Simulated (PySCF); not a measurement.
The vertical singlet excitations below were computed for one of the candidates. Method: TDDFT CAM-B3LYP/def2-SVPD, vertical, gas phase, core orbitals frozen in the response (PySCF 2.14.0, density-fitted response routines). Geometries: GFN2-xTB, one conformer each.

| state | λ (nm) | f |
| --- | --- | --- |
| S1 | 276.9 | 0.0000 |
| S2 | 275.7 | 0.019 |
| S3 | 254.5 | 0.236 |
| S4 | 217.8 | 0.0004 |
| S5 | 198.7 | 0.0029 |
| S6 | 196.2 | 0.233 |
| S7 | 177.1 | 0.0000 |
| S8 | 176.6 | 0.352 |

**Question.** Which structure fits? All have the formula C5H5NO.
A. `[O-][n+]1ccccc1`
B. `Oc1cccnc1`
C. `Oc1ccncc1`
D. `C=C=C=CC(N)=O`
E. `OC1=CC=CC=N1`

**Answer.** A. Its S1 lies at 4.48 eV; the nearest of the others has S1 at 5.08 eV. S1 is HOMO-1→LUMO (97%). Löwdin shares by element: HOMO oxygen 46%, carbon 22% or more, nitrogen 13% (atoms not listed hold the other 20%); LUMO carbon 28% or more, nitrogen 22%, oxygen 16% (atoms not listed hold the other 34%). At the same level the other candidates give, for their lowest levels:
- `Oc1cccnc1`: 244 nm (f 0.004); 237 nm (f 0.069); 214 nm (f 0.000); 201 nm (f 0.078); 199 nm (f 0.000); T1 4.11 eV; HOMO -8.25, LUMO 0.22 eV
- `Oc1ccncc1`: 232 nm (f 0.000); 227 nm (f 0.004); 220 nm (f 0.001); 197 nm (f 0.011); 188 nm (f 0.000); T1 4.32 eV; HOMO -8.76, LUMO 0.53 eV
- `Oc1ccccn1`: 236 nm (f 0.077); 222 nm (f 0.004); 199 nm (f 0.000); 199 nm (f 0.092); 182 nm (f 0.004); T1 4.09 eV; HOMO -8.23, LUMO 0.25 eV
- `C=C=C=CC(N)=O`: 332 nm (f 0.000); 264 nm (f 0.000); 248 nm (f 0.423); 232 nm (f 0.183); 211 nm (f 0.000); T1 2.55 eV; HOMO -8.77, LUMO -1.47 eV
Triplets come from the Tamm–Dancoff approximation.

Cost: 5 timed runs behind this (TDDFT CAM-B3LYP/def2-SVPD; inputs of 12 atoms) took 27 to 43 s of wall time each (median 32 s), on one thread (processor not recorded).
